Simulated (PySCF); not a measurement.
**Working out the ionisation energy of At⁺**

At⁺ [Xe] 4f14 5d10 6s2 6p4 (3P) → At²⁺ [Xe] 4f14 5d10 6s2 6p3 (4S). Calculation: PySCF 2.14, in ANO-RCC-VTZP (8s7p5d3f2g, 93 functions); the spin-free X2C one-electron Hamiltonian (Gaussian nucleus). Frozen: [Kr] 4d10 4f14. Energies in hartree (1 hartree = 27.21139 eV):

| part | At⁺ (lower) | At²⁺ (upper) |
| --- | --- | --- |
| UHF | -22865.849284 | -22865.235938 |
| MP2 opposite-spin | -0.447461 | -0.421757 |
| MP2 same-spin | -0.251290 | -0.243291 |

Problem. What does Hartree-Fock give?

Solution. (-22865.235938) − (-22865.849284) = 0.613346 hartree = 16.690 eV.

Problem. What do MP2 and SCS-MP2 (6/5 opposite-spin, 1/3 same-spin) give?

Solution. The opposite-spin parts differ by 0.699 eV and the same-spin parts by 0.218 eV. MP2: 16.690 + (0.699) + (0.218) = 17.607 eV. SCS-MP2: 16.690 + 1.2 × (0.699) + (0.218)/3 = 17.601 eV.

Reference: 17.88 ± 0.02 eV (semi-empirical (NIST evaluation); NIST Atomic Spectra Database, ionization energies), between the lowest levels; spin-orbit coupling is absent from the calculation.

What remains against the reference includes basis incompleteness, the frozen core and correlation beyond second order.
